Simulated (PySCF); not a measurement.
C2H5Be (SMILES [Be][CH2]C), doublet, geometry from GFN2-xTB (such geometries of metal compounds can be far from the true shape) (the spin is typed, not shown lowest). Base run: B3LYP/cc-pVDZ (PySCF).

Here is a job for PySCF.
```python
from pyscf import gto, scf, dft

mol = gto.M(
    atom='''
Be    0.859337    1.272339    0.932752
C     0.560763   -0.250559    0.142332
C    -0.843514   -0.222504   -0.472719
H     0.610207   -1.118816    0.809056
H     1.267254   -0.484044   -0.662149
H    -0.937561    0.579632   -1.204972
H    -1.605618   -0.065777    0.290887
H    -1.075126   -1.161975   -0.981506
''',
    basis='cc-pvdz',
    charge=0,
    spin=1,
    verbose=3,
)

mf = dft.UKS(mol)
mf.xc = 'b3lyp'
mf.kernel()
mf.analyze()
```

The base run was repeated with changes; each row names its change, and settings that it needs were set with it.

```json
[
 {"change": "base", "ΔE vs base (eV)": "0.00", "<S^2>": "0.751", "SCF cycles": "10", "dipole (D)": "0.37"},
 {"change": "charge = -1; multiplicity = 1", "ΔE vs base (eV)": "-0.03", "<S^2>": "0.000", "SCF cycles": "9", "dipole (D)": "-"},
 {"change": "charge = 0; multiplicity = 4", "ΔE vs base (eV)": "(withheld)", "<S^2>": "(withheld)", "SCF cycles": "11", "dipole (D)": "(withheld)"},
 {"change": "charge = 1; multiplicity = 3; reference = restricted open-shell", "ΔE vs base (eV)": "10.30", "<S^2>": "2.000", "SCF cycles": "10", "dipole (D)": "-"},
 {"change": "reference = restricted open-shell", "ΔE vs base (eV)": "0.01", "<S^2>": "0.750", "SCF cycles": "9", "dipole (D)": "0.35"},
 {"change": "charge = 2; multiplicity = 2", "ΔE vs base (eV)": "(withheld)", "<S^2>": "(withheld)", "SCF cycles": "12", "dipole (D)": "-"},
 {"change": "charge = 1; multiplicity = 1", "ΔE vs base (eV)": "7.87", "<S^2>": "0.000", "SCF cycles": "10", "dipole (D)": "-"},
 {"change": "charge = 1; multiplicity = 3", "ΔE vs base (eV)": "10.27", "<S^2>": "2.003", "SCF cycles": "12", "dipole (D)": "-"},
 {"change": "charge = 0; multiplicity = 6", "ΔE vs base (eV)": "14.44", "<S^2>": "8.754", "SCF cycles": "13", "dipole (D)": "8.79"}
]
```

**Question.** What belongs in the gaps?

**Answer.** 
- charge = 0; multiplicity = 4, ΔE vs base (eV): 5.32
- charge = 0; multiplicity = 4, <S^2>: 3.753
- charge = 0; multiplicity = 4, dipole (D): 5.02
- charge = 2; multiplicity = 2, ΔE vs base (eV): 24.29
- charge = 2; multiplicity = 2, <S^2>: 0.754

Open shells are given as the SCF converged; they aren't shown to be the lowest states, and a large step between rows can be another state.

All states are at the same geometry, so the differences are vertical. Another spin state of an ion may lie lower. Anions depend strongly on diffuse functions, and one that lies above the neutral species isn't bound at this level. A row whose <S^2> is well above S(S+1) is a mixture of spin states.
